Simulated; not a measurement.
Reactions of CH3AlFN (`N=[C](F)[AlH2]`).

Calculated with an electronic-structure code (gas phase, PBE0-D4/def2-TZVP geometries, no zero-point term in ΔE). CBS: MP2 limit from def2 TZ/QZ plus the TZ coupled-cluster correction, frozen cores. This one scheme is used for every species. DFT in def2-TZVPP. B3LYP here is the variant with VWN-RPA as its local correlation; programs differ in this. One conformer a species, not always the lowest. Close contacts that the SMILES don't draw, and that count in the energies: Al···F 2.01 Å in `FC[SiH2][NH][AlH2]`.

```
                                                      reaction  ωB97M-V (eV)  B2PLYP (eV)  B3LYP-D4 (eV)  MP2/CBS(def2) (eV)  CCSD(T)/CBS(def2) (eV)
`N=[C](F)[AlH2]` + `C=C(C)Cl` → `C/C(Cl)=[CH]\[AlH2]` + `N=CF`         -0.15        -0.16          -0.17               -0.20                   -0.16
            `N=[C](F)[AlH2]` + `NCF` → `FC[NH][AlH2]` + `N=CF`         -0.93        -0.96          -0.95               -0.98                   -0.95
               `N=[C](F)[AlH2]` + `BN` → `BNC(=N)F` + `[AlH3]`          0.25         0.27           0.24                0.30                    0.30
`N=[C](F)[AlH2]` + `N[SiH2]CF` → `FC[SiH2][NH][AlH2]` + `N=CF`         -1.35        -1.30          -1.30               -1.40                   -1.37
 `N=[C](F)[AlH2]` + `OP[SiH3]` → `O[P]([AlH2])[SiH3]` + `N=CF`         -0.41        -0.41          -0.44               -0.46                   -0.44
            `N=[C](F)[AlH2]` + `NCN` → `NC[NH][AlH2]` + `N=CF`         -1.01        -1.04          -1.03               -1.06                   -1.02
                `N=[C](F)[AlH2]` + HCl → `N=C(F)Cl` + `[AlH3]`          0.61         0.61           0.59                0.65                    0.68
```

Largest T1 diagnostic: 0.014, for `O[P]([AlH2])[SiH3]`.

Wall times of runs on species here (2 to 12 atoms): PBE0-D4/def2-TZVPP single point (17 runs), 0.2 to 6 s each; B3LYP-D4/def2-TZVPP single point (17 runs), 0.25 to 9.5 s each; B97M-V/def2-TZVPP single point (15 runs), 0.7 to 17 s each; PBE0-D4/def2-TZVP relaxation (17 runs), 0.65 to 71 s each; CCSD(T)/def2-TZVPP single point (17 runs), 0.25 s to 9.9 min each; PBE0-D4/def2-TZVP vibrational analysis (15 runs), 1.5 s to 3.7 min each. They ran on 2 to 4 threads of various Arm Neoverse and Intel Xeon processors (where recorded). Some hosts were shared, and the program was a development build.
